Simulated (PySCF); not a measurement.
Calibrating a computed proton affinity (−ΔH)

These are calculated values, ωB97X-D3(BJ)/def2-TZVP in PySCF (grid level 2) at geometries from PBE0-D3(BJ)/def2-SVP. Thermal corrections: PBE0-D3(BJ)/def2-SVP frequencies, unscaled, ideal gas at 298.15 K and 1 bar, quasi-RRHO entropy.

| molecule | computed / kJ/mol | measured / kJ/mol |
| --- | --- | --- |
| propylene, `C=CC` (C3H6) | 772 | 752 |
| 2-butyne, `CC#CC` (C4H6) | 776 | 776 |
| p-xylene, `Cc1ccc(C)cc1` (C8H10) | 813 | 794 |
| 1,2-butadiene, `C=C=CC` (C4H6) | 844 | ? |
| isoprene, `C=CC(=C)C` (C5H8) | 850 | 826 |
| ethenylcyclopropane, `C=CC1CC1` (C5H8) | 856 | 816 |

Task: Fit a straight line to the complete rows and predict the measured value of 1,2-butadiene, `C=C=CC` (C4H6).

Result: measured = 206.1 + 0.7213·computed (5 points, rms 8 kJ/mol, correlation 0.953). At 844 this gives 815 kJ/mol; the measured value is 779 kJ/mol, so the fit is off by 36.

Measured values: NIST Chemistry WebBook, evaluated or the median of agreeing entries.

1,2-butadiene, ethenylcyclopropane: the gap is larger than usual, and may come from another state, site, conformer or species, from the functional or basis, or from an outlying measurement.

(1,2-butadiene) Structures, frequencies and single points took 7.1 min of wall time on 1 thread of Intel Xeon 6975P-C (shared host), launched as `OMP_NUM_THREADS=1 python redox_run.py task.json out`.
